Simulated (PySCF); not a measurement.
Screening by computed properties: pick the candidate that meets the target.

Species are written as SMILES; each is one conformer at its optimised geometry, gas phase, non-relativistic unless stated. Electronic properties by PySCF.

Dipoles, sizes and rotational constants follow the conformer. The torsions of the flexible species, by atom-mapped SMILES:
- `[CH2:1]=[C:2]([O:3][CH3:4])[CH:5]([CH3:6])[CH3:7]`: C1–C2–O3–C4 0°, C1–C2–C5–C6 119°
- `[CH3:1]/[CH:2]=[C:3](\[CH3:4])[CH2:5][O:6][CH3:7]`: C2–C3–C5–O6 118°, C3–C5–O6–C7 -68°
- `[CH2:1]=[CH:2][SiH2:3][N:4]([SiH3:5])[C:6]1=[CH:7][CH2:8]1`: C1–C2–Si3–N4 -4°, C2–Si3–N4–Si5 91°, Si3–N4–C6–C7 172°
- `[CH3:1][CH2:2][CH2:3][CH2:4][n:5]1[cH:6][cH:7][c:8]([CH3:9])[n:10]1`: C1–C2–C3–C4 180°, C2–C3–C4–N5 179°, C3–C4–N5–C6 82°
- `[CH3:1][CH2:2][S:3](=[O:4])(=[O:5])[N:6]([CH3:7])[S:8](=[O:9])(=[O:10])[F:11]`: C1–C2–S3–O4 65°, C2–S3–N6–C7 139°, S3–N6–S8–O9 40°

Question: Wanted: smallest rotational constant below 1.1 GHz (GFN2-xTB) and HOMO–LUMO gap above 7.6 eV (PBE0/pcSseg-1), at GFN2-xTB geometries. Which candidate meets both?
A. `C/C=C(\C)COC`
B. `C(S(N(S(=O)(=O)F)C)(=O)=O)C`
C. `CCCCn1ccc(C)n1`
D. `C=C(OC)C(C)C`
E. `C=C[SiH2]N([SiH3])C1=CC1`

Answer: B. Computed values:
```
                    species  smallest rotational constant  HOMO–LUMO gap
             CCCCn1ccc(C)n1                     0.521 GHz        7.42 eV
C(S(N(S(=O)(=O)F)C)(=O)=O)C                     0.627 GHz        9.42 eV
   C=C[SiH2]N([SiH3])C1=CC1                     0.907 GHz        5.62 eV
               C/C=C(\C)COC                     1.377 GHz        7.54 eV
               C=C(OC)C(C)C                     1.690 GHz        7.73 eV
```

Question: Wanted: dipole moment between 1.8 D and 3 D (PBE0/pcSseg-1) and HOMO energy below -6.3 eV (PBE0/pcSseg-1), at GFN2-xTB geometries. Which candidate meets both?
A. `C=C(OC)C(C)C`
B. `CCCCn1ccc(C)n1`
C. `C(S(N(S(=O)(=O)F)C)(=O)=O)C`
D. `C=C[SiH2]N([SiH3])C1=CC1`
E. `C/C=C(\C)COC`

Answer: B. Computed values:
| species | dipole moment | HOMO energy |
| --- | --- | --- |
| C=C(OC)C(C)C | 0.77 D | -6.55 eV |
| C=C[SiH2]N([SiH3])C1=CC1 | 1.28 D | -6.04 eV |
| C/C=C(\C)COC | 1.47 D | -6.98 eV |
| CCCCn1ccc(C)n1 | 2.05 D | -6.69 eV |
| C(S(N(S(=O)(=O)F)C)(=O)=O)C | 3.51 D | -9.20 eV |

Cost: 5 timed runs behind this (PBE0/pcSseg-1 NMR shielding; inputs of 19 to 24 atoms) took 19 s to 3 min of wall time each (median 56 s), on one thread of Arm Neoverse V1 or Arm Neoverse V2 (where recorded). Some hosts were shared with other jobs, which can slow a run.
